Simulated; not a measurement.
The numbers below are computed, except where a source is named.
Species: the thallium ion Tl+. Configuration: [Hg] (the NIST ground configuration). Level of theory: Dirac Kohn-Sham, PBE, spin-unpolarised, spherical densities, point nucleus (a radial shooting solver on a logarithmic mesh with Libxc functionals).

Radial electron density D(r) = 4 pi r^2 rho(r):

```
   r/bohr * D(r) (the largest magnitude, 151, reaches the edge; | marks zero)
 0.001583 |       *
 0.001843 |         *
 0.002146 |           *
 0.002518 |              *
 0.002931 |                 *
  0.00344 |                     *
 0.004005 |                        *
   0.0047 |                            *
 0.005471 |                                *
 0.006369 |                                   *
 0.007474 |                                       *
 0.008701 |                                         *
  0.01021 |                                          *
  0.01189 |                                          *
  0.01395 |                                         *
  0.01624 |                                       *
  0.01891 |                                      *
  0.02219 |                                     *
  0.02583 |                                      *
  0.03031 |                                          *
  0.03529 |                                               *
  0.04141 |                                                   *
  0.04821 |                                                      *
  0.05612 |                                                     *
  0.06586 |                                                 *
  0.07667 |                                             *
  0.08997 |                                          *
   0.1047 |                                             *
   0.1229 |                                                 *
   0.1431 |                                                   *
   0.1666 |                                               *
   0.1955 |                                     *
   0.2276 |                              *
   0.2671 |                            *
   0.3109 |                               *
   0.3648 |                                 *
   0.4247 |                              *
   0.4945 |                       *
   0.5803 |               *
   0.6755 |          *
   0.7927 |        *
   0.9229 |       *
    1.083 |      *
    1.261 |    *
    1.468 |   *
    1.722 | *
    2.005 |*
    2.353 |*
    2.739 *
    3.215 *
    3.742 *
    4.357 *
    5.113 *
    5.952 *
    6.985 *
```

D(r) has 4 maxima, at r = 0.0110, 0.0502, 0.140, 0.359 bohr, and minima at 0.0217, 0.0893, 0.255 bohr, inside which lie 2.04, 11.01, 29.99 electrons.

Time and hardware: the calculation behind this took 0.24 s of wall time on one thread (processor not recorded).
